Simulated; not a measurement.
Kinetic energies: the exact non-interacting value of the Kohn-Sham orbitals and orbital-free approximations, in hartree. Species: Mo+ [Kr] 4d5; Mc [Rn] 5f14 6d10 7s2 7p3. Method: non-relativistic Kohn-Sham, exchange-only LDA, spin-polarised, spherical densities, point nucleus; computed with a radial shooting solver on a logarithmic mesh with Libxc functionals. Every spin shell is full or empty, so the densities are truly spherical. Functionals are evaluated on that one density, not self-consistently.

functional	Mo+	Mc
exact	3969.08	43563.9
Thomas-Fermi	3747.7	41776
TF + vW	5494.1	55415
TF + vW/5	4096.9	44504
APBEK	3974.3	43583
revAPBEK	3982.0	43632
Thakkar	3948.8	43182
LKT	4783.0	49611
PG1	4610.4	48260
Ernzerhof	3954.0	43367

Cost: of two timed runs behind this, the shorter needed 0.2 s of wall time and the longer 0.33 s, on one thread (processor not recorded).
